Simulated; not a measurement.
Starting geometry of a relaxation: [Al(OH)3]+, reference geometry (rough parent molecule geometry).

```xyz
7

Al     0.0029    -0.0065     0.0011
O     -1.0792    -1.2648     0.0816
H     -1.9293    -1.4237    -0.3042
O     -0.3465     1.3229    -0.9269
H      0.0865     2.1373    -1.1466
O      1.4246    -0.0769     0.8504
H      1.8411    -0.6882     1.4446
```
Charge +1, spin multiplicity 2.

Method: PBE0/def2-TZVP, unrestricted.

After 21 energy evaluations the energy has fallen by 15.1 kcal/mol and the intended bonds are there, in a shape that is planar with angles of 85°, 133° and 142°. The end point (C1): minimum.

Final distances Al1–O2 1.724 Å, Al1–O4 1.728 Å, Al1–O6 1.615 Å; angles at Al1 85, 133, 142°.

At the end point <S²> = 0.76. Bonds are judged by distance (1.2 times the sum of covalent radii, 1.32 for bridging hydrogen, 1.5 where pieces are held stiffly; atoms across a flat four-ring of two O, N, S or halogen bridges, and doubly bridged s-block atoms, are not joined).
